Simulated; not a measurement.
Ta(NEt)F3 (C2H5F3NTa). The state is a singlet with charge 0. Geometry PBE-D4/def2-SVP.

Cartesian coordinates in Å:
```
Ta -0.953 1.908 0.599
N -0.591 0.252 0.079
C -0.230 -1.068 -0.335
C 1.287 -1.271 -0.399
H -0.682 -1.810 0.364
H -0.681 -1.277 -1.333
H 1.531 -2.303 -0.723
H 1.748 -0.563 -1.117
H 1.748 -1.101 0.595
F -2.846 2.049 0.661
F -0.180 3.060 -0.699
F -0.151 2.123 2.307
```

In the def2 sets Ta takes a core potential; there is no spin–orbit coupling.

Q: Estimate the orbital energies around the gap (eV) with HF/def2-TZVP, PBE-D4/def2-TZVP, r2SCAN-D4/def2-TZVP, PBE0-D4/def2-SVP, PBE0-D4/def2-TZVP.

A: 
```csv
orbital,HF/def2-TZVP,PBE-D4/def2-TZVP,r2SCAN-D4/def2-TZVP,PBE0-D4/def2-SVP,PBE0-D4/def2-TZVP
HOMO−9,-17.57,-10.70,-11.19,-12.64,-12.72
HOMO−8,-17.57,-10.25,-10.72,-12.08,-12.20
HOMO−7,-17.48,-10.06,-10.56,-11.94,-12.10
HOMO−6,-17.08,-10.06,-10.56,-11.94,-12.10
HOMO−5,-16.73,-9.98,-10.49,-11.88,-12.02
HOMO−4,-15.20,-9.83,-10.23,-11.49,-11.48
HOMO−3,-14.24,-9.10,-9.45,-10.60,-10.60
HOMO−2,-14.01,-8.88,-9.23,-10.38,-10.39
HOMO−1,-10.87,-6.50,-6.77,-7.84,-7.85
HOMO,-10.80,-6.43,-6.69,-7.76,-7.77
LUMO,1.77,-1.90,-1.75,-1.01,-1.04
LUMO+1,2.53,-1.87,-1.72,-0.98,-1.02
LUMO+2,2.69,-1.29,-0.98,-0.43,-0.53
LUMO+3,2.72,-0.98,-0.56,-0.15,-0.27
LUMO+4,3.91,-0.42,-0.22,0.55,0.43
LUMO+5,4.01,-0.42,-0.22,0.55,0.43
```

Time and hardware: 5 timed runs behind this (inputs of 12 atoms) needed 2.5 to 7 s of wall time each (median 2.9 s), on 4 threads of Arm Neoverse V1. For example: PBE0-D4/def2-SVP single point, 2.5 s; PBE0-D4/def2-TZVP single point, 7 s. The times give a sense of scale, and aren't a controlled comparison. The hosts were shared with other jobs. The program was a development build.
